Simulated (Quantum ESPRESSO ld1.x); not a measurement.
Md5+, 96 electrons, occupied as [Rn] 5f10. All-electron calculation, Dirac Kohn-Sham, revPBE, spin-unpolarised, spherical densities, point nucleus; open shells fill j = l - 1/2 first. Program: ld1.x of Quantum ESPRESSO 7.5.

Normalised radial functions P(r) = r R(r) (large component), r in bohr:

r            6s1/2    5f5/2    5f7/2
0.0007715   0.0849   0.0000   0.0000
0.001029    0.0995   0.0000   0.0000
0.001373    0.1151   0.0000   0.0000
0.001845    0.1313   0.0000   0.0000
0.002461    0.1455   0.0000   0.0000
0.003283    0.1555   0.0000   0.0000
0.004413    0.1572   0.0000   0.0000
0.005886    0.1450   0.0001   0.0000
0.007851    0.1129   0.0001   0.0001
0.01056     0.0537   0.0004   0.0003
0.01408    -0.0296   0.0010   0.0008
0.01878    -0.1270   0.0027   0.0022
0.02525    -0.2103   0.0072   0.0060
0.03367    -0.2254   0.0179   0.0155
0.04491    -0.1273   0.0422   0.0375
0.06038     0.0869   0.0945   0.0861
0.08053     0.2888   0.1884   0.1751
0.1074      0.2809   0.3326   0.3147
0.1444     -0.0445   0.5036   0.4848
0.1926     -0.4042   0.5992   0.5881
0.259      -0.3096   0.4808   0.4879
0.3454      0.2755   0.0769   0.1052
0.4606      0.6350  -0.5030  -0.4631
0.6193      0.1386  -0.9880  -0.9555
0.826      -0.7418  -1.1093  -1.0986
1.102      -1.1248  -0.9044  -0.9151
1.481      -0.8257  -0.5574  -0.5780
1.976      -0.3535  -0.2622  -0.2799
2.635      -0.0853  -0.0878  -0.0972
3.543      -0.0096  -0.0177  -0.0206
4.725      -0.0004  -0.0019  -0.0024

6s1/2: eigenvalue -124.41 eV, 5 radial nodes at r = 0.0128, 0.0542, 0.140, 0.305, 0.648 bohr, <r> = 1.19 bohr, 90 % of the charge inside 1.67 bohr. 5f5/2: eigenvalue -71.650 eV, 1 radial node at r = 0.360 bohr, <r> = 0.961 bohr, 90 % of the charge inside 1.49 bohr. 5f7/2: eigenvalue -69.144 eV, 1 radial node at r = 0.366 bohr, <r> = 0.983 bohr, 90 % of the charge inside 1.52 bohr.

Time and hardware: the run behind this needed 1 s (wall time) on one thread (processor not recorded).
